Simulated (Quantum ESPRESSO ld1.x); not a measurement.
The curium ion Cm4+, 92 electrons, occupied as [Rn] 5f6.

All-electron calculation, Dirac Kohn-Sham, revPBE, spin-unpolarised, spherical densities, point nucleus; open shells fill j = l - 1/2 first. Program: ld1.x of Quantum ESPRESSO 7.5.

Energy parts (eV):
| part | energy |
|---|---|
| total | -853468 |
| kinetic | 1074965 |
| electron-nucleus | -2226511 |
| Hartree | 312171 |
| exchange-correlation | -14093 |

Orbitals (lengths in bohr, moments of r in powers of bohr; r(max) is where P^2 peaks):
\begin{tabular}{lrrrr}
orbital & occ. & eigenvalue (eV) & <r> & r(max) \\ \hline
1s1/2 & 2 & -128685 & 0.01278 & 0.007484 \\
2s1/2 & 2 & -24462.8 & 0.05281 & 0.04538 \\
2p1/2 & 2 & -23610.3 & 0.04253 & 0.03201 \\
2p3/2 & 4 & -18865.9 & 0.05334 & 0.04148 \\
3s1/2 & 2 & -6291.47 & 0.1378 & 0.1284 \\
3p1/2 & 2 & -5906.14 & 0.1292 & 0.1186 \\
3p3/2 & 4 & -4800.57 & 0.1486 & 0.1373 \\
3d3/2 & 4 & -4205.38 & 0.1278 & 0.1053 \\
3d5/2 & 6 & -3986.96 & 0.1334 & 0.1102 \\
4s1/2 & 2 & -1675.19 & 0.2984 & 0.2853 \\
4p1/2 & 2 & -1499.82 & 0.2961 & 0.2809 \\
4p3/2 & 4 & -1205.38 & 0.3337 & 0.3167 \\
4d3/2 & 4 & -930.857 & 0.3287 & 0.3038 \\
4d5/2 & 6 & -877.579 & 0.3397 & 0.3138 \\
4f5/2 & 6 & -516.185 & 0.3250 & 0.2643 \\
4f7/2 & 8 & -501.799 & 0.3303 & 0.2686 \\
5s1/2 & 2 & -412.558 & 0.6134 & 0.5861 \\
5p1/2 & 2 & -342.400 & 0.6350 & 0.6006 \\
5p3/2 & 4 & -269.065 & 0.7142 & 0.6730 \\
5d3/2 & 4 & -166.936 & 0.7879 & 0.7187 \\
5d5/2 & 6 & -155.955 & 0.8151 & 0.7417 \\
5f5/2 & 6 & -46.2345 & 1.140 & 0.9016 \\
5f7/2 & 0 & -44.7169 & 1.166 & 0.9185 \\
6s1/2 & 2 & -94.1429 & 1.325 & 1.227 \\
6p1/2 & 2 & -72.7838 & 1.457 & 1.326 \\
6p3/2 & 4 & -59.7499 & 1.664 & 1.510 \\
\end{tabular}

The highest occupied level is 5f5/2 at -46.235 eV. Summed over all electrons, <r^2> = 46.07 bohr^2, which gives a Langevin (diamagnetic) susceptibility term of -36.5 x 10^-6 cm^3/mol. For comparison, the ionisation energy in NIST's Atomic Spectra Database is 51 eV (theoretical). In exact Kohn-Sham theory the highest level is minus the ionisation energy, but local and semilocal functionals leave it too shallow, through self-interaction and a potential that decays too fast; potentials with the right tail come closer. The density falls to 0.001 e/bohr^3 at r = 3.30 bohr.

Beside tabulated values, note that spin-unpolarised runs miss the spin-polarisation part of the exchange energy of open shells.

The run behind this took 1 s (wall time) on one thread (processor not recorded).
